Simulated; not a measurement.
Born–Oppenheimer molecular dynamics of ClH3Sn (5 atoms, charge 0, multiplicity 1). It starts from a relaxed structure.

The calculation used RKS PBE-D4/def2-SVP.

| Item | Value |
| --- | --- |
| ensemble | NVT, Langevin thermostat |
| time step | 1 fs |
| steps asked | 166 |
| set temperature | 1000 K |
| friction | 0.001 /fs |
| temperature schedule | 41 steps to 1000 K, then 125 steps to 10 K |
| seed | 718996 |

Frames 10 fs apart, positions in Å.

Velocities at 20.0 fs (Å/ps):

```
Sn 0.33 1.52 1.72
H 15.55 -13.75 -29.12
H 38.45 -8.36 -6.87
Cl -2.68 -2.30 -6.21
H -6.83 -36.48 -7.20
```

```xyz
5
Properties=species:S:1:pos:R:3 time_fs=20.0 energy_less_start_eV=0.179 T=544
Sn 0.044 -0.024 0.040
H -0.156 0.312 1.637
H 1.764 0.152 -0.454
Cl -1.150 1.852 -0.878
H -0.810 -1.562 -0.354
5
Properties=species:S:1:pos:R:3 time_fs=30.0 energy_less_start_eV=0.217 T=405
Sn 0.051 -0.012 0.049
H -0.046 0.241 1.896
H 1.634 0.013 -0.424
Cl -1.169 1.829 -0.932
H -0.636 -1.457 -0.373
5
Properties=species:S:1:pos:R:3 time_fs=40.0 energy_less_start_eV=0.285 T=225
Sn 0.054 0.000 0.059
H 0.053 0.158 1.667
H 1.780 -0.017 -0.579
Cl -1.172 1.786 -0.981
H -0.656 -1.599 -0.534
5
Properties=species:S:1:pos:R:3 time_fs=50.0 energy_less_start_eV=0.282 T=259
Sn 0.059 0.008 0.057
H 0.048 0.188 1.893
H 1.554 0.135 -0.580
Cl -1.173 1.731 -1.027
H -0.651 -1.321 -0.511
5
Properties=species:S:1:pos:R:3 time_fs=60.0 energy_less_start_eV=0.278 T=270
Sn 0.069 0.018 0.060
H 0.014 0.218 1.700
H 1.763 0.334 -0.607
Cl -1.183 1.680 -1.057
H -0.885 -1.480 -0.466
5
Properties=species:S:1:pos:R:3 time_fs=70.0 energy_less_start_eV=0.203 T=386
Sn 0.080 0.022 0.056
H -0.045 0.361 1.835
H 1.594 0.278 -0.485
Cl -1.201 1.643 -1.076
H -0.671 -1.394 -0.225
5
Properties=species:S:1:pos:R:3 time_fs=80.0 energy_less_start_eV=0.146 T=438
Sn 0.089 0.026 0.064
H -0.080 0.536 1.714
H 1.810 0.163 -0.539
Cl -1.221 1.616 -1.092
H -0.550 -1.675 -0.172
5
Properties=species:S:1:pos:R:3 time_fs=90.0 energy_less_start_eV=0.062 T=609
Sn 0.101 0.027 0.070
H -0.050 0.634 1.667
H 1.701 0.035 -0.525
Cl -1.232 1.592 -1.108
H -0.416 -1.577 -0.133
5
Properties=species:S:1:pos:R:3 time_fs=100.0 energy_less_start_eV=0.096 T=519
Sn 0.111 0.026 0.072
H 0.059 0.740 1.763
H 1.710 0.070 -0.594
Cl -1.248 1.574 -1.127
H -0.590 -1.566 -0.135
5
Properties=species:S:1:pos:R:3 time_fs=110.0 energy_less_start_eV=0.176 T=456
Sn 0.122 0.033 0.080
H 0.175 0.592 1.608
H 1.727 0.211 -0.724
Cl -1.270 1.558 -1.146
H -0.833 -1.454 -0.085
5
Properties=species:S:1:pos:R:3 time_fs=120.0 energy_less_start_eV=0.273 T=311
Sn 0.131 0.043 0.081
H 0.298 0.510 1.905
H 1.563 0.130 -0.714
Cl -1.290 1.544 -1.159
H -0.794 -1.337 -0.011
5
Properties=species:S:1:pos:R:3 time_fs=130.0 energy_less_start_eV=0.370 T=152
Sn 0.135 0.054 0.086
H 0.389 0.459 1.603
H 1.720 -0.043 -0.874
Cl -1.305 1.533 -1.164
H -0.752 -1.568 0.038
```

Of the whole run (166 fs, mean temperature of the second half 362 K): The schedule's set-point averaged 339 K over the second half and the system 362 K. A run of 0.17 ps of so small a system gives no equilibrium averages.

The run took 2.8 min on 1 thread of Arm Neoverse V2, with other jobs on the host, peak memory 0.098 GiB.
